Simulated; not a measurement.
## Two structures, one formula

Two relaxed structures of C$_{2}$H$_{4}$AlB, singlet (PBE0-D4/def2-TZVP; forces vanish, vibrations not checked).

A:

```xyz
8
angstrom
Al -0.1639 -1.0961 0.3928
B 0.6467 0.6750 -0.1934
C 1.5623 -0.2844 0.2443
C -0.8409 0.7334 -0.3471
H -1.2818 0.7118 -1.3425
H -1.4311 1.3372 0.3405
H 2.6082 -0.4717 0.4067
H -0.9014 -2.4158 0.8178
```

B:

| atom | x (Å) | y (Å) | z (Å) |
| --- | --- | --- | --- |
| Al1 | -1.1089 | 1.4429 | -0.6345 |
| B2 | 0.0871 | -0.1135 | 0.0500 |
| C3 | 1.3918 | -0.7298 | 0.3942 |
| C4 | 0.3079 | -1.4819 | 0.5784 |
| H5 | -1.4656 | 1.5866 | -2.1791 |
| H6 | -1.6973 | 2.5293 | 0.3691 |
| H7 | 2.4668 | -0.7672 | 0.5029 |
| H8 | 0.0183 | -2.4663 | 0.9189 |

Basis: def2-TZVPP; cores frozen in the correlated methods. B3LYP uses VWN-RPA correlation.

**Question.** Which structure is lower at CCSD(T), and by how much? (Judge from chemistry; the value comes from the calculation.)

**Answer.** Computed: A, by 21.06 kcal/mol (electronic energy, against the other). By their contacts, A is C₂H₄AlB ([CH]1[B]2[CH2][AlH]12) and B is C₂H₄AlB ([AlH2][B]1[CH][CH]1).

All methods give the same order:

| method | E(B) − E(A) (kcal/mol) |
| --- | --- |
| PBE-D4 | 23.50 |
| r2SCAN-D4 | 23.99 |
| PBE0-D4 | 21.59 |
| B3LYP-D4 | 19.06 |
| wB97M-V | 20.61 |
| HF | 7.35 |
| MP2 | 23.31 |
| CCSD | 18.78 |
| CCSD(T) | 21.06 |

The T1 diagnostic stays at or below 0.015.

Labels in which every atom is bracketed show which atoms are joined, not bond orders.

For scale, one of the runs: CCSD(T)/def2-TZVPP, 191 basis functions, launched by `dft run in.yaml --threads 2 --pin off --events-out ev --progress --plain --max-ram 4352MiB`. The run took 41 s on 2 CPU threads of an Arm Neoverse V2 (shared host), with 2 GiB of host memory at its peak.
